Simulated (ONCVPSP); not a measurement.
## Al: excitation energies, all-electron against ONCV

```
Element                 : Al
Generator               : ONCVPSP 4.0.1
Type                    : optimised norm-conserving Vanderbilt (ONCV)
Functional              : PBE
Relativity              : non-relativistic
Frozen core             : [Ne]
Valence charge          : 3
Reference configuration : 3s1.75 3p1.25
Partial waves           : 3s: rc 1.80 bohr, ncon 4, nbas 7, qcut 3.6 1/bohr, 2 projectors, debl 2.8 Ha; 3p: rc 2.35 bohr, ncon 5, nbas 9, qcut 4 1/bohr, 2 projectors, debl 0.4 Ha
Local potential         : polynomial inside 1.65 bohr (lpopt 1, dvloc0 2 Ha)
Core correction         : polynomial model core, fcfact 0.25
```

Energies are relative to the spin-unpolarised reference configuration 3s1.75 3p1.25; without spin polarisation the order of configurations can differ from experiment.

```
valence configuration  charge  ΔE all-electron (eV)  error AE − PS (meV)
              3s2 3p1       0                -1.259                  0.0
              3s2 3p0      +1                 4.512                 +0.2
              3s1 3p0      +2                23.704                  +24
              3s1 3p2       0                 3.848                 +0.6
```

Levels in the configuration 3s2 3p1:

```tsv
level	all-electron (eV)	pseudo (eV)
3s	-7.730	-7.731
3p	-2.720	-2.720
```

Run time: the ONCVPSP run behind this took 3 s of wall time on one thread (processor not recorded).
